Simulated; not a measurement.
`O[SiH](F)[SiH2][SiH3]` + `BNC` → `BN(C)[SiH2][SiH3]` + `O[SiH2]F`  (cleavage of the Si–Si bond)

Calculated with an electronic-structure code (gas phase, PBE0-D4/def2-TZVP geometries, no zero-point term in ΔE). CBS: MP2 limit from def2 TZ/QZ plus the TZ coupled-cluster correction, frozen cores. DFT in def2-TZVPP. HSE06 is defined as in plane-wave codes. One conformer a species, not always the lowest.

```csv
level,ΔE (kJ/mol)
HSE06,-18.5
HF/CBS(def2),-47.7
```

Task: What does CCSD(T)/CBS give? (Estimate.)

Result: Computed: -40.0 kJ/mol. The listed levels differ from it by 21.5, -7.7 kJ/mol.

Largest T1 diagnostic among the species: 0.013.

Leaving LDA and LC-ωPBE aside and taking each functional with its dispersion term where it has one, the values, not all of them listed here, spread over 26.3 kJ/mol, from BHLYP-D4 to PBE-D4. LDA lies −9.7 kJ/mol from PBE without D4. From PBE to PBE0 (25 % exact exchange), in def2-TZVPP and without D4, ΔE moves by −7.9 kJ/mol.

CCSD(T)/CBS has its own doubt, a few kJ/mol and more with outer-core shells, so smaller differences from it don't rank the levels.

Wall times of runs on species here (6 to 15 atoms): PBE0-D4/def2-TZVPP single point (4 runs), 0.85 to 4.6 s each; PBE0-D4/def2-TZVP vibrational analysis (4 runs), 28 s to 4.5 min each. They ran on 2 to 4 threads of various Arm Neoverse and Intel Xeon processors (where recorded). Some hosts were shared, and the program was a development build.
